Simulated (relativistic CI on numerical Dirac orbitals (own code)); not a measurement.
## Level scheme of Ts CXII

These numbers are calculated, not measured: Dirac-Coulomb-Breit CI, orbitals from a KLI potential per configuration, model QED, unscaled Slater integrals (own radial code, finite nucleus).

CI space (outside the closed core 1s2): 2s2.2p2, 2s.2p3, 2p4, 2s2.2p.3s, 2s2.2p.3p, 2s2.2p.3d, 2p3.3s, 2s.2p2.3s, 2p3.3p, 2s2.2p.4s, 2s2.3s2, 2p3.3d, 2s2.2p.4p, 2s.2p2.3p, 2s2.2p.4d, 2s2.2p.4f, 2s2.3s.3p, 2s.2p2.3d, 2s2.3s.3d, 2s2.2p.5s, 2s2.3p2, 2s2.2p.5p, 2s2.2p.5d, 2s2.2p.5f, 2s2.2p.5g, 2s2.3p.3d, 2s2.3d2, 2s.2p.3s2, 2s.2p2.4s, 2s.2p.3s.3p, 2s.2p2.4p, 2s.2p2.4d, 2s.2p2.4f, 2s.2p.3s.3d, 2s.2p.3p2, 2s.2p.3p.3d. Levels of other configurations are missing.

The lowest level is 2s2.2p2 3P_0, with 67 % of that term; Hund's rules for 2s2.2p2 give 3P with J = 0, in agreement.

```
No.  Configuration  Term  J   E (eV)    %  Landé g  Lifetime (s)
  1        2s2.2p2    3P  0      0.0   67                       
  2        2s2.2p2    3P  1  14498.0  100    1.421      6.94e-14
  3        2s2.2p2    1D  2  14503.4   66    1.055      1.49e-12
  4         2s.2p3   3P°  2  14981.7   50    1.394      4.29e-12
  5         2s.2p3   1P°  1  15163.8   33    1.083      4.51e-16
  6        2s2.2p2    3P  2  29182.6   65    1.237      1.59e-14
  7        2s2.2p2    1S  0  29313.7   66               1.54e-14
  8         2s.2p3   5S°  2  29484.0   52    1.493      1.77e-15
  9         2s.2p3   3D°  3  29512.3  100    1.216      1.87e-15
 10         2s.2p3   3P°  0  29697.6  100               5.84e-16
 11         2s.2p3   1D°  2  29726.7   74    0.972      2.99e-16
 12         2s.2p3   3P°  1  29731.8   47    1.199      4.53e-16
 13         2s.2p3   3S°  1  29733.7   40    1.245      3.42e-16
 14            2p4    3P  2  30248.2   66    1.239      3.07e-16
 15            2p4    1S  0  30380.7   65               2.97e-16
 16      2s2.2p.3s   3P°  0  35028.2   99               3.49e-16
 17      2s2.2p.3s   3P°  1  35028.3   67    1.220      3.07e-16
 18      2s2.2p.3p    3D  1  35142.5   74    0.553      2.22e-14
 19      2s2.2p.3p    3P  0  35287.2   64               6.13e-15
 20      2s.2p2.3s    5P  1  35486.4   38    1.895      3.46e-16
 21      2s.2p2.3s    3P  0  35600.2   64               3.73e-16
 22      2s.2p2.3p   3P°  1  35630.6   33    1.227      1.91e-16
 23      2s.2p2.3p   3P°  0  35644.7   55               1.68e-14
 24      2s2.2p.3p    3D  2  39482.4   50    1.094      3.13e-15
 25      2s2.2p.3p    3P  1  39487.2   50    1.488      3.26e-15
 26      2s2.2p.3d   3F°  2  39589.0   75    0.694      5.23e-16
 27      2s2.2p.3d   3D°  1  39613.4   50    0.822      5.73e-17
 28      2s.2p2.3p   3P°  2  39944.2   38    1.432      3.25e-15
 29      2s.2p2.3p   3D°  1  39964.6   28    1.149      6.73e-16
 30      2s.2p2.3d    3D  2  40052.6   30    1.034      4.64e-16
 31      2s.2p2.3d    3D  1  40054.5   49    0.483      5.40e-16
 32      2s2.2p.3d   3F°  3  40415.6   45    1.052      9.85e-17
 33      2s2.2p.3d   3P°  2  40415.7   48    1.271      9.79e-17
 34      2s.2p2.3d    3D  3  40861.7   40    1.277      9.85e-17
 35      2s.2p2.3d    3D  2  40887.0   27    1.043      9.56e-17
 36         2s.2p3   3P°  2  44327.3   50    1.384      5.91e-16
 37         2s.2p3   1P°  1  44509.3   34    1.090      2.50e-16
 38            2p4    3P  1  44877.1  100    1.421      1.98e-16
 39            2p4    1D  2  44882.6   67    1.053      2.00e-16
 40      2s2.2p.4s   3P°  1  46617.7   67    1.235      4.79e-16
 41      2s2.2p.4s   3P°  0  46618.6  100               5.25e-16
 42      2s2.2p.4p    3D  1  46663.0   74    0.567      8.29e-16
 43      2s2.2p.4p    3P  0  46715.8   67               8.42e-16
 44      2s.2p2.4s    5P  1  47070.6   38    1.910      5.18e-16
 45      2s.2p2.4s    3P  0  47105.8   67               5.41e-16
```

Energies count from the lowest computed level; ° marks odd parity; lifetimes are radiative, by E1, M1, E2, M2 decay to levels of this space only.

The mean weight of the leading LS term, summed over parents, in these 45 levels is 60 %, and that of the leading jj configuration (from the same eigenvectors) 100 %, so jj coupling describes them better and the LS labels are nominal.

At this charge energies of transitions that change n are usually good to better than 1 %, and those within a shell (Δn = 0) to a few per cent.

LS names give the leading component of a level, which can be under half, so a name can repeat, a term be missing and a line seem to break the LS rules.

Cost: the calculation behind this took 5.3 s of wall time on one thread (processor not recorded).
